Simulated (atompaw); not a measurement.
**Cutoff test, As, PAW (atompaw)**

atompaw 4.2.0.5 input, output lines left out:

```
As 33
GGA-PBE scalarrelativistic loggrid 1500 logderivrange -3 5 201
4 4 3 0 0 0
4 1 3
0 0 0
c
c
c
v
c
c
v
c
2
2.20 2.15 1.70 0.96
y
0.1
n
y
4.55
n
y
-0.15
n
custom rrkj vanderbiltortho sinc
bessel
2.20
1.45
2.20
2.20
2.20
```

The pseudo-atom Hamiltonian at the reference potential is diagonalised in spherical Bessel functions j_l(qr) that vanish at 20 bohr, with q² up to the cutoff. All-electron valence levels (Ry): 4s -1.0653, 4p -0.3818.

How do the lowest levels (Ry) of each channel move with the cutoff, and are there ghosts?

```tsv
cutoff (Ry)	s #1	p #1	p #2	d #1	f #1	Σ f·Δε (mRy)
8	-1.0649	-0.3751	0.0261	0.0606	0.1125	21.0
10	-1.0652	-0.3793	0.0259	0.0606	0.1125	7.9
12	-1.0653	-0.3810	0.0258	0.0606	0.1125	2.6
15	-1.0653	-0.3817	0.0257	0.0606	0.1125	0.4
18	-1.0653	-0.3818	0.0257	0.0606	0.1125	0.2
21	-1.0653	-0.3818	0.0257	0.0606	0.1125	0.1
400	-1.0653	-0.3819	0.0257	0.0606	0.1125	0.0
```

Result: no extra level below or beside the all-electron valence levels (s, p, d, f tested); 10 mRy is reached at 10 Ry and 1 mRy at 15 Ry.

Run time: the atompaw run behind this took 7.3 s on one thread (processor not recorded).
